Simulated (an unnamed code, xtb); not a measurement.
One start relaxed at several levels (xtb for GFN2-xTB, else the unnamed code in def2-TZVP; correlated levels with the program's default frozen cores; the unnamed code runs restricted): C2H6AlN, drawn as NC[C][AlH2].

```xyz
10

C     -0.6098    -0.3071    -0.9205
C      0.1532    -1.0026     0.2002
N     -0.1029    -0.3442     1.4772
Al     0.0850     1.5312    -1.3251
H     -0.1776    -2.0628     0.2512
H      1.2427    -0.9891    -0.0209
H      0.4714    -0.8280     2.2048
H     -1.1048    -0.5051     1.7321
H     -0.8244     2.7718    -0.8967
H      0.8672     1.7360    -2.7022
```
Charge 0, spin multiplicity 1.

MP2 started from a stationary point reached with B3LYP (VWN5)/def2-TZVP. Bonds are judged by distance (1.2 times the sum of covalent radii, 1.32 for bridging hydrogen, 1.5 where pieces are held stiffly; atoms across a flat four-ring of two O, N, S or halogen bridges, and doubly bridged s-block atoms, are not joined).

```json
[
 {"level": "GFN2-xTB", "first stationary point": "minimum", "lowering from it (kcal/mol)": "0.0", "final structure": "N[CH][CH][AlH2]", "point group": "C1", "Al–C bonds (Å)": "1.953", "C–C bonds (Å)": "1.349", "C–N bonds (Å)": "1.370", "lowest mode (cm⁻¹)": "96", "rough cost (core-s, shared machine)": "-"},
 {"level": "PBE", "first stationary point": "minimum", "lowering from it (kcal/mol)": "0.0", "final structure": "N[CH][CH][AlH2]", "point group": "C1", "Al–C bonds (Å)": "1.918", "C–C bonds (Å)": "1.366", "C–N bonds (Å)": "1.368", "lowest mode (cm⁻¹)": "147", "rough cost (core-s, shared machine)": "300"},
 {"level": "B3LYP (VWN5)", "first stationary point": "minimum", "lowering from it (kcal/mol)": "0.0", "final structure": "N[CH][CH][AlH2]", "point group": "C1", "Al–C bonds (Å)": "1.913", "C–C bonds (Å)": "1.357", "C–N bonds (Å)": "1.367", "lowest mode (cm⁻¹)": "153", "rough cost (core-s, shared machine)": "500"},
 {"level": "MP2", "first stationary point": "minimum", "lowering from it (kcal/mol)": "0.0", "final structure": "N[CH][CH][AlH2]", "point group": "C1", "Al–C bonds (Å)": "?", "C–C bonds (Å)": "?", "C–N bonds (Å)": "?", "lowest mode (cm⁻¹)": "?", "rough cost (core-s, shared machine)": "1000 (from a pre-relaxed start)"}
]
```

Question: Estimate the withheld MP2 entries.

Answer: 
- MP2, Al–C bonds (Å): 1.919
- MP2, C–C bonds (Å): 1.359
- MP2, C–N bonds (Å): 1.372
- MP2, lowest mode (cm⁻¹): 162

The multiplicity was held at 1; other spin states were not compared, and one may lie lower.
GFN2-xTB: Another start of this set ends 28.5 kcal/mol lower at this level (C=C[NH][AlH2]; Cs).
PBE: Another start of this set ends 16.8 kcal/mol lower at this level ([CH2][CH][NH][AlH2]; Cs).
B3LYP (VWN5): Another start of this set ends 19.0 kcal/mol lower at this level (C=C[NH][AlH2]; Cs).
MP2: Another start of this set ends 20.1 kcal/mol lower at this level (C=C[NH][AlH2]; Cs).
